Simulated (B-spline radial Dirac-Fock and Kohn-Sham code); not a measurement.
**Binding energies of Cf³⁹⁺**

System: Cf³⁹⁺, [Kr] 4d10 4f13; nuclear rms radius 5.8435 fm (A = 251).

The run's input, task.json:

```json
{"items": [{
  "Z": 98,
  "q": 39,
  "cfg": [[1, 0, 2], [2, 0, 2], [2, 1, 6], [3, 0, 2], [3, 1, 6], [3, 2, 10], [4, 0, 2], [4, 1, 6], [4, 2, 10], [4, 3, 13]],
  "A": 251,
  "rrms": 5.8435,
  "do": ["binding"]
}]}
```

Command: `python xray_run.py task.json out`

Level of theory: relaxed Dirac-Fock hole states (ΔSCF) with Breit and QED corrections and a finite nucleus; a radial finite-basis atomic code. The model has no electron correlation. Energies are counted from the vacuum level.

All terms are in eV, carry their sign (relaxation lowers the binding energy) and add up to the binding energy; ⟨r⟩ is the mean radius of the orbital in the initial state.

| subshell | −ε (Koopmans) | relaxation | Breit | QED | binding energy | ⟨r⟩ (bohr) |
| --- | --- | --- | --- | --- | --- | --- |
| K (1s) | 137379.5 | -89.49 | -598.92 | -321.81 | 136369.3 | 0.012 |
| L1 (2s) | 27605.8 | -46.17 | -77.45 | -55.69 | 27426.5 | 0.051 |
| L2 (2p1/2) | 26706.9 | -52.26 | -128.19 | -6.29 | 26520.1 | 0.041 |
| L3 (2p3/2) | 21429.9 | -45.08 | -65.01 | -7.78 | 21312.1 | 0.052 |
| M1 (3s) | 8185.3 | -19.90 | -16.43 | -13.19 | 8135.7 | 0.133 |
| M2 (3p1/2) | 7776.0 | -21.50 | -27.18 | -1.96 | 7725.4 | 0.125 |
| M3 (3p3/2) | 6522.5 | -17.92 | -13.16 | -2.23 | 6489.2 | 0.144 |
| M4 (3d3/2) | 5890.8 | -21.41 | -12.18 | 0.76 | 5858.0 | 0.124 |
| M5 (3d5/2) | 5647.4 | -20.25 | -8.32 | 0.17 | 5619.0 | 0.130 |
| N1 (4s) | 3131.4 | -4.28 | -4.60 | -3.75 | 3118.7 | 0.285 |
| N2 (4p1/2) | 2941.9 | -4.51 | -7.37 | -0.53 | 2929.4 | 0.282 |
| N3 (4p3/2) | 2588.6 | -3.30 | -3.37 | -0.63 | 2581.3 | 0.316 |
| N4 (4d3/2) | 2289.9 | -3.69 | -2.83 | 0.18 | 2283.5 | 0.308 |
| N5 (4d5/2) | 2224.6 | -3.33 | -1.83 | 0.03 | 2219.5 | 0.318 |
| N6,7 (4f) | 1828.1 | -4.08 | -0.65 | 0.14 | 1823.5 | 0.301 |

For the deepest level, K (1s), the Breit terms make up -0.439 % of the binding energy, QED -0.236 % and orbital relaxation -0.066 %.

Spin-orbit splittings: 2p 5208.1 eV, 3p 1236.2 eV, 3d 239.0 eV, 4p 348.2 eV, 4d 63.99 eV.

Going to the tabulated ground configuration of the next ion removes an electron from N6,7 (4f), computed at 1823.5 eV. NIST lists 1700 ± 90 eV as the ionisation energy of this species (theoretical), -123.55 eV from the computed value. Where a p, d or f shell is open in either ion the computed value averages over both j values and all terms, while the table refers to the lowest levels; that difference holds spin-orbit splitting (largest in heavy or highly charged ions), term energies where several electrons share open shells, and correlation, and it can reach 10 % or more.
